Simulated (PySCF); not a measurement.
Species: C₃H₉BSi.
SMILES with atom numbers: `[BH2:1][CH:2]1[CH2:3][SiH2:4][CH2:5]1`

Structure used (PBE0-D3(BJ)/def2-SVP), in Å, numbered top down from 1:
```
atom  x, y, z in Å
B1     1.6796   -0.4028   -0.4180
C2     0.3377   -0.8058    0.1991
C3     0.4085    0.7240    0.6898
Si4   -1.4010    0.8294    0.1202
C5    -0.9822   -0.8562   -0.6093
H6     2.6959   -0.4927    0.2319
H7     1.7163    0.0319   -1.5494
H8     0.3571   -1.4676    1.0727
H9     1.0683    1.3619    0.0532
H10    0.7029    0.8750    1.7349
H11   -2.3398    0.7797    1.2821
H12   -1.7808    1.9721   -0.7677
H13   -0.8161   -0.8730   -1.6966
H14   -1.6458   -1.6911   -0.3458
```

Method used: delta-SCF UKS SCAN, pcX-2 on the ionised atom, pcseg-1 elsewhere, spin-free X2C in PySCF 2.14.0. Each 1s hole has a ground state of its own, since the core basis sits on the ionised atom alone.

```tsv
ionised atom	basis functions	E(ground) (Eh)	E(ionised) (Eh)
B1	150	-434.55431	-427.38925
C2	150	-434.56259	-423.89018
C3	150	-434.56313	-423.88603
Si4	161	-434.61560	-366.75745
```

**Question.** Turn these total energies into binding energies.

**Answer.** E(ionised) − E(ground), at 27.2114 eV a hartree:

```tsv
atom	environment	difference (Eh)	binding energy (eV)
B1	three-coordinate boron	7.16506	194.97
C2	sp3 carbon bound to boron	10.67241	290.41
C3	sp3 carbon bound to silicon	10.67710	290.54
Si4	SiH2 silicon	67.85815	1846.51
```

**Question.** How much do the ground-state energies differ, and what would follow from using one of them for all holes?

**Answer.** They run from -434.6156 Eh (core basis on Si4) to -434.5543 Eh (on B1), 0.0613 Eh or 1.67 eV apart, though the state is the same; only basis and grid differ. Pairing the ion of B1 with the ground state of Si4 would put its binding energy 1.67 eV too high.

Only 1s holes are shown. One conformer (not necessarily the lowest) at the PBE0-D3(BJ)/def2-SVP geometry, without solvent, vibrations or thermal averaging.

The run took 30 s of wall time on Arm Neoverse V2, one thread (shared host), and the process peaked at 0.65 GiB of memory.
